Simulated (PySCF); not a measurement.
# Computed properties of (3E)-penta-1,3-diene (C5H8), SMILES C=C/C=C/C

(3E)-penta-1,3-diene (C5H8), SMILES C(/C=C/C)=C. Coordinates come from a B3LYP-D3(BJ)/def2-SVP optimisation. The values are those of a single conformer. All values are computed for the isolated molecule unless a solvent is named; none is compared with measurement here.

**Structure.** The optimised structure has Cs symmetry. All 33 harmonic modes at B3LYP-D3(BJ)/def2-SVP (PySCF) are real, so it is a minimum. With heavy atoms numbered as in [CH2:1]=[CH:2]/[CH:3]=[CH:4]/[CH3:5], the shortest bond between them is C1–C2 at 1.343 Å and the longest C4–C5 at 1.496 Å.

**Vibrations.** The strongest infrared lines (harmonic, unscaled, degenerate partners summed) lie at 3135 cm⁻¹ (38 km/mol, H 94 %), 3010 cm⁻¹ (33 km/mol, H 97 %), 923 cm⁻¹ (31 km/mol, H 73 %, C 27 %). The softest mode is at 139 cm⁻¹ and the zero-point energy is 70.7 kcal/mol.

**Electronic structure.** ωB97X/def2-TZVP (PySCF) places the frontier levels at -8.64 and 1.43 eV, a gap of 10.07 eV, and gives a dipole moment of 0.66 D and a mean polarisability of 67.8 bohr³. PBE/def2-TZVP (PySCF) at the same geometry gives -5.48 and -1.61 eV, so its gap is 6.20 eV narrower. An orbital gap is neither the optical nor the fundamental gap.

**Excitations.** TDA-B3LYP/def2-SVPD (PySCF) has S1 at 6.07 eV (204 nm, f = 1.160, bright); the most intense of the 10 singlets computed lies at 6.07 eV (f = 1.16). T1 (TDA) is at 3.13 eV, 2.94 eV under S1. TDA-PBE/def2-SVPD (PySCF) puts S1 at 5.89 eV. No vertical singlet excitation falls in the visible range (under 3.1 eV).

**NMR.** GIAO shifts at KT2/pcSseg-1 (PySCF) (non-relativistic, atoms alike by connectivity averaged): ¹³C from 24.2 to 137.8 ppm against TMS; ¹H from 2.2 to 6.4 ppm against TMS.

**Solvation.** SMD-PBE0/6-31G* (PySCF) gives 0.4 kcal/mol in water, -3.5 kcal/mol in tetrahydrofuran, -3.3 kcal/mol in cyclohexanone (1 M in both phases, gas-phase geometry); of these solvents tetrahydrofuran holds the molecule best.
